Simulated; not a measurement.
Values are calculated unless marked as measured or tabulated.
All-electron atom: Rb23+ in [He] 2s2 2p4 3s2 3p2 4s2 (not the ground configuration).

Level of theory: scalar-relativistic Kohn-Sham, MS2 meta-GGA, spin-polarised, spherical densities, finite nucleus; open shells are filled with parallel spins first (spin-orbit coupling, left out, can overturn this in heavy ions); meta-GGA in the generalised Kohn-Sham scheme; Fermi nuclear charge, rms radius 4.2036 fm (a radial shooting solver on a logarithmic mesh with Libxc functionals).

Energy parts (hartree):
total: -2472.94331
kinetic: 2543.67793
electron-nucleus: -5351.60444
Hartree: 395.49113
exchange-correlation: -60.50794

Orbitals (lengths in bohr, moments of r in powers of bohr):
orbital  occ.  eigenvalue (hartree)     <r^2>
1s up       1             -603.1253  0.002180
1s down     1             -602.4596  0.002175
2s up       1             -118.3484   0.03469
2s down     1             -117.2754   0.03490
2p up       3             -110.9696   0.02692
2p down     1             -109.6675   0.02717
3s up       1             -43.87583    0.2027
3s down     1             -43.18980    0.2058
3p up       2             -41.38214    0.1927
3p down     0             -40.71306    0.1957
3d up       0             -38.12078    0.1508
3d down     0             -37.53611    0.1527
4s up       1             -22.07515    0.7367
4s down     1             -21.97048    0.7428
4p up       0             -21.04099    0.7388
4p down     0             -20.93398    0.7460
4f up       0             -18.66215    0.5281
4f down     0             -18.47674    0.5415
5s up       0             -13.12284     1.991
5s down     0             -13.08946     2.006

The highest occupied level is 4s down at -597.85 eV. The configuration is held as typed, so some empty levels lie below it. The density falls to 0.001 e/bohr^3 at r = 1.65 bohr. Summed over all electrons, <r^2> = 2.455 bohr^2, which gives a Langevin (diamagnetic) susceptibility term of -1.94 x 10^-6 cm^3/mol. The electron density at the nucleus is 5.705e+04 e/bohr^3 (large components only).

Timing: the calculation behind this took 0.13 s of wall time on one thread (processor not recorded).
